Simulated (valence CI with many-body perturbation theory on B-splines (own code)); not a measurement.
## Lv LXXXIII: electric-dipole lines

Calculated by valence CI with perturbative core correlation (CI+MBPT): six valence electrons over a frozen Dirac-Fock core [Ar] 3d10, radial functions for each j: 9 s, 9 p, 8 d, 6 f, 3 g, 1 h, with the one-electron correlation potential Σ1 (screened to all orders), the two-electron term Σ2, the three-electron term Σ3, Breit, model QED; selected single and double excitations, second order for the rest, scaled by the run's own slope (own B-spline code, finite nucleus).

The last digits are not significant, and no measured levels were compared; by estimate large intervals hold to a few tenths of a per cent, small ones and those within an open d or f shell to about a per cent. Among the levels kept, up to 750 cm⁻¹ of a level comes from second order outside the variational space, and about a tenth of that is noise between levels of different J, which matters for small intervals. The start configuration was taken from a lighter ion of the sequence.

Lines 101 to 150 of 168 in falling wavelength, among levels below 1318.1 eV, chosen from the strongest by gf and those to the six lowest levels. Wavelengths and rates use the calculated energies. Electric multipoles are in the length gauge with retardation, E1 and E2 with the static RPA response of the core. Weak lines are less certain than strong ones. Lines between different terms over intervals too small for the method are left out, as are lines whose strength nearly cancels. The highest levels of a list are the least certain.

Levels are named by their leading jj configuration (3d3/2^4 stands for four electrons in 3d with j = 3/2), which in mixed levels can hold well under half, so a name can repeat and another be missing.

```
λ vac (nm)                           Upper                           Lower   A (s⁻¹)  log gf  Branch %
     2.955  (4s^2 4p1/2^2 4d3/2 4f7/2) J=5  (4s^2 4p1/2^2 4d3/2 4d5/2) J=4  6.53e+11   -0.03      79.3
     2.928  (4s^2 4p1/2^2 4p3/2 4f7/2) J=5  (4s^2 4p1/2^2 4p3/2 4d5/2) J=4  1.02e+12    0.16     100.0
     2.923  (4s^2 4p1/2^2 4p3/2 4f7/2) J=3  (4s^2 4p1/2^2 4p3/2 4d5/2) J=4  4.52e+09   -2.39       0.5
     2.913  (4s^2 4p1/2^2 4d3/2 4f7/2) J=2  (4s^2 4p1/2^2 4d3/2 4d5/2) J=3  1.16e+10   -2.13       1.1
     2.909  (4s^2 4p1/2^2 4p3/2 4f7/2) J=4  (4s^2 4p1/2^2 4p3/2 4d5/2) J=4  1.98e+11   -0.65      22.2
     2.890  (4s^2 4p1/2^2 4p3/2 4f7/2) J=2  (4s^2 4p1/2^2 4p3/2 4d5/2) J=2  2.98e+11   -0.73      33.1
     2.382      (4s^2 4p1/2^2 4d5/2^2) J=2  (4s^2 4p1/2^2 4p3/2 4d5/2) J=1  1.66e+12   -0.15      29.3
     2.375  (4s^2 4p1/2^2 4d3/2 4d5/2) J=3  (4s^2 4p1/2^2 4p3/2 4d3/2) J=3  6.95e+11   -0.39      42.0
     2.369      (4s^2 4p1/2^2 4d5/2^2) J=4  (4s^2 4p1/2^2 4p3/2 4d5/2) J=3  4.52e+12    0.53      77.6
     2.364  (4s^2 4p1/2^2 4d3/2 4d5/2) J=4  (4s^2 4p1/2^2 4p3/2 4d3/2) J=3  4.70e+11   -0.45      82.3
     2.349  (4s^2 4p1/2^2 4p3/2 4d5/2) J=2      (4s^2 4p1/2^2 4p3/2^2) J=2  1.79e+12   -0.13     100.0
     2.347      (4s^2 4p1/2^2 4d5/2^2) J=2  (4s^2 4p1/2^2 4p3/2 4d5/2) J=3  6.59e+11   -0.57      11.7
     2.339  (4s^2 4p1/2^2 4d3/2 4d5/2) J=3  (4s^2 4p1/2^2 4p3/2 4d3/2) J=2  8.79e+11   -0.30      53.1
     2.338  (4s^2 4p1/2^2 4d3/2 4d5/2) J=2  (4s^2 4p1/2^2 4p3/2 4d3/2) J=3  3.72e+10   -1.82       1.6
     2.337  (4s^2 4p1/2^2 4d3/2 4d5/2) J=2  (4s^2 4p1/2^2 4p3/2 4d3/2) J=1  7.95e+11   -0.49      34.9
     2.311  (4s^2 4p1/2^2 4d3/2 4d5/2) J=1  (4s^2 4p1/2^2 4p3/2 4d3/2) J=1  1.28e+12   -0.51      44.6
     2.309  (4s^2 4p1/2^2 4p3/2 4d5/2) J=1      (4s^2 4p1/2^2 4p3/2^2) J=0  2.73e+12   -0.18      90.3
     2.309      (4s^2 4p1/2^2 4d5/2^2) J=0  (4s^2 4p1/2^2 4p3/2 4d5/2) J=1  5.64e+12   -0.35     100.0
     2.304  (4s^2 4p1/2^2 4d3/2 4d5/2) J=2  (4s^2 4p1/2^2 4p3/2 4d3/2) J=2  1.39e+12   -0.26      61.3
     2.303  (4s^2 4p1/2^2 4d3/2 4d5/2) J=1  (4s^2 4p1/2^2 4p3/2 4d3/2) J=0  1.35e+12   -0.49      47.0
     2.278  (4s^2 4p1/2^2 4d3/2 4d5/2) J=1  (4s^2 4p1/2^2 4p3/2 4d3/2) J=2  1.54e+11   -1.45       5.4
     2.271  (4s^2 4p1/2^2 4p3/2 4d5/2) J=3      (4s^2 4p1/2^2 4p3/2^2) J=2  4.77e+12    0.41     100.0
     2.269      (4s^2 4p1/2^2 4d5/2^2) J=2  (4s^2 4p1/2^2 4p3/2 4d5/2) J=2  3.32e+12    0.11      58.9
     2.258  (4s^2 4p1/2^2 4p3/2 4f5/2) J=3  (4s^2 4p1/2^2 4p3/2 4d3/2) J=3  1.03e+11   -1.26       3.2
     2.255  (4s^2 4p1/2^2 4d3/2 4f5/2) J=2      (4s^2 4p1/2^2 4d3/2^2) J=2  1.34e+12   -0.29      91.4
     2.249      (4s^2 4p1/2^2 4d5/2^2) J=4  (4s^2 4p1/2^2 4p3/2 4d5/2) J=4  1.30e+12   -0.05      22.4
     2.239  (4s^2 4p1/2^2 4p3/2 4d5/2) J=1      (4s^2 4p1/2^2 4p3/2^2) J=2  2.93e+11   -1.18       9.7
     2.236  (4s^2 4p1/2^2 4p3/2 4f5/2) J=2  (4s^2 4p1/2^2 4p3/2 4d3/2) J=3  8.83e+10   -1.48       3.4
     2.235  (4s^2 4p1/2^2 4p3/2 4f5/2) J=2  (4s^2 4p1/2^2 4p3/2 4d3/2) J=1  2.24e+12   -0.08      85.3
     2.228  (4s^2 4p1/2^2 4d3/2 4f5/2) J=1      (4s^2 4p1/2^2 4d3/2^2) J=0  2.07e+12   -0.34      83.7
     2.226  (4s^2 4p1/2^2 4p3/2 4f5/2) J=3  (4s^2 4p1/2^2 4p3/2 4d3/2) J=2  3.11e+12    0.21      95.9
     2.223  (4s^2 4p1/2^2 4p3/2 4f5/2) J=1  (4s^2 4p1/2^2 4p3/2 4d3/2) J=1  9.02e+11   -0.70      42.5
     2.216  (4s^2 4p1/2^2 4p3/2 4f5/2) J=1  (4s^2 4p1/2^2 4p3/2 4d3/2) J=0  1.08e+12   -0.62      50.9
     2.204  (4s^2 4p1/2^2 4p3/2 4f5/2) J=2  (4s^2 4p1/2^2 4p3/2 4d3/2) J=2  2.47e+11   -1.05       9.4
     2.200  (4s^2 4p1/2^2 4d3/2 4f5/2) J=3      (4s^2 4p1/2^2 4d3/2^2) J=2  3.51e+12    0.25      96.4
     2.193  (4s^2 4p1/2^2 4p3/2 4f5/2) J=1  (4s^2 4p1/2^2 4p3/2 4d3/2) J=2  1.13e+11   -1.61       5.3
     2.186  (4s^2 4p1/2^2 4p3/2 4f5/2) J=4  (4s^2 4p1/2^2 4p3/2 4d3/2) J=3  4.85e+12    0.50     100.0
     2.157  (4s^2 4p1/2^2 4d3/2 4f5/2) J=1      (4s^2 4p1/2^2 4d3/2^2) J=2  2.52e+11   -1.28      10.2
     2.026        (4s^2 4p1/2 4p3/2^3) J=1  (4s^2 4p1/2^2 4p3/2 4d5/2) J=1  2.37e+08   -4.36       0.9
     2.004  (4s^2 4p1/2^2 4p3/2 4f7/2) J=3  (4s^2 4p1/2^2 4p3/2 4d3/2) J=3  2.39e+09   -3.00       0.3
     2.002        (4s^2 4p1/2 4p3/2^3) J=2  (4s^2 4p1/2^2 4p3/2 4d5/2) J=1  6.99e+08   -3.68       1.4
     1.997  (4s^2 4p1/2^2 4p3/2 4f7/2) J=4  (4s^2 4p1/2^2 4p3/2 4d3/2) J=3  1.88e+11   -0.99      21.2
     1.979  (4s^2 4p1/2^2 4d3/2 4f7/2) J=3      (4s^2 4p1/2^2 4d3/2^2) J=2  7.91e+09   -2.49       0.8
     1.978  (4s^2 4p1/2^2 4p3/2 4f7/2) J=3  (4s^2 4p1/2^2 4p3/2 4d3/2) J=2  1.05e+10   -2.36       1.1
     1.978        (4s^2 4p1/2 4p3/2^3) J=2  (4s^2 4p1/2^2 4p3/2 4d5/2) J=3  3.10e+08   -4.04       0.6
     1.957  (4s^2 4p1/2^2 4p3/2 4f7/2) J=2  (4s^2 4p1/2^2 4p3/2 4d3/2) J=3  3.19e+09   -3.04       0.4
     1.957  (4s^2 4p1/2^2 4p3/2 4f7/2) J=2  (4s^2 4p1/2^2 4p3/2 4d3/2) J=1  8.91e+09   -2.59       1.0
     1.956  (4s^2 4p1/2^2 4d3/2 4f7/2) J=2      (4s^2 4p1/2^2 4d3/2^2) J=2  3.33e+08   -4.02       0.0
     1.944        (4s^2 4p1/2 4p3/2^3) J=1  (4s^2 4p1/2^2 4p3/2 4d5/2) J=2  2.17e+08   -4.43       0.8
     1.933  (4s^2 4p1/2^2 4p3/2 4f7/2) J=2  (4s^2 4p1/2^2 4p3/2 4d3/2) J=2  3.25e+09   -3.04       0.4
```

The calculation behind this took 10 min on one thread of Intel Xeon at 2.3 GHz. The host was shared with other jobs, which can slow a run.
